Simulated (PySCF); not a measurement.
## NMR parameters of Cu(CNMe)(CN)

Cu(CNMe)(CN), C3H3CuN2, point group C3v.

Bonds: Cu1-C2 1.848 Å, Cu1-C8 1.879 Å, C2-N3 1.163 Å, N3-C4 1.407 Å, C8-N9 1.165 Å. C4 carries H5, H6, H7.

GIAO calculations in PySCF on the PBE0-D3(BJ)/def2-SVP structure: isolated species, non-relativistic, equivalent atoms averaged; basis pcSseg-1 (pcSseg-2 on Cu).

(1) Give the isotropic shieldings (ppm) with B3LYP, PBE, PBE0.

(2) And the chemical shifts, against references computed in the same way?

(3) Which part of the shielding of Cu1 depends on the functional?

(4) What couplings does PBE/pcJ-1 (pcSseg-1 on Cu) give?

## Answers

(1) 
```json
{"atoms": "Cu1", "environment": "Cu bonded to 2 C", "B3LYP": "1076", "PBE": "900", "PBE0": "1116"}
{"atoms": "N9", "environment": "nitrogen bonded to C", "B3LYP": "-93.3", "PBE": "-84.6", "PBE0": "-91.0"}
{"atoms": "N3", "environment": "nitrogen bonded to 2 C", "B3LYP": "93.1", "PBE": "102.8", "PBE0": "95.9"}
{"atoms": "C2", "environment": "carbon bonded to Cu, N", "B3LYP": "32.8", "PBE": "42.0", "PBE0": "36.9"}
{"atoms": "C8", "environment": "carbon bonded to Cu, N", "B3LYP": "43.8", "PBE": "49.8", "PBE0": "46.4"}
{"atoms": "C4", "environment": "carbon bonded to N, 3 H", "B3LYP": "153.0", "PBE": "154.0", "PBE0": "158.0"}
{"atoms": "H5/H6/H7", "environment": "hydrogen on a carbon bonded to N", "B3LYP": "28.06", "PBE": "27.92", "PBE0": "27.95"}
{"atoms": "HOMO–LUMO gap (eV)", "environment": "–", "B3LYP": "5.57", "PBE": "3.64", "PBE0": "6.00"}
```

(2) 
```json
{"atoms": "N9", "nucleus, reference": "¹⁵N, NH3", "B3LYP": "356.8", "PBE": "349.7", "PBE0": "356.7"}
{"atoms": "N3", "nucleus, reference": "¹⁵N, NH3", "B3LYP": "170.4", "PBE": "162.2", "PBE0": "169.8"}
{"atoms": "C2", "nucleus, reference": "¹³C, TMS", "B3LYP": "146.4", "PBE": "138.0", "PBE0": "147.5"}
{"atoms": "C8", "nucleus, reference": "¹³C, TMS", "B3LYP": "135.4", "PBE": "130.2", "PBE0": "138.0"}
{"atoms": "C4", "nucleus, reference": "¹³C, TMS", "B3LYP": "26.2", "PBE": "26.0", "PBE0": "26.4"}
{"atoms": "H5/H6/H7", "nucleus, reference": "¹H, TMS", "B3LYP": "3.32", "PBE": "3.28", "PBE0": "3.32"}
```

(3) Diamagnetic: B3LYP 2407, PBE 2406, PBE0 2407 ppm; paramagnetic: B3LYP -1331, PBE -1506, PBE0 -1291 ppm. The diamagnetic part, set mainly by inner electrons, hardly moves; the paramagnetic part goes with low-lying magnetically allowed excitations and carries the spread.

(4) ¹J(C4,H5) = 138.7, ¹J(C2,N3) = -30.6, ¹J(N3,C4) = -13.9, ¹J(C8,N9) = -5.7, ²J(C2,C8) = 28.7, ²J(H5,H6) = -14.7, ²J(N3,H5) = 2.4, ³J(C2,H5) = 3.3, ³J(N3,C8) = -2.0 Hz (averaged over equivalent pairs; isotopes ¹³C, ¹H, ¹⁵N).

Experimental scales use liquid or dissolved standards, which lie at an offset from isolated NH3 (liquid NH3: subtract about 20 ppm). Unscaled 15N shifts of sp2 nitrogen come out 20 to 40 ppm too high even then.

Wall times with 9 atoms in the input: B3LYP/pcSseg-1 Cu:pcSseg-2 NMR shielding, 33 s; PBE/pcSseg-1 Cu:pcSseg-2 NMR shielding, 50 s; PBE0/pcSseg-1 Cu:pcSseg-2 NMR shielding, 50 s; PBE/pcJ-1 Cu:pcSseg-1 indirect spin-spin coupling, 63 s. They ran on one thread of Arm Neoverse N1. Each time covers all that its run computed. The hosts were shared, so the times are rough.
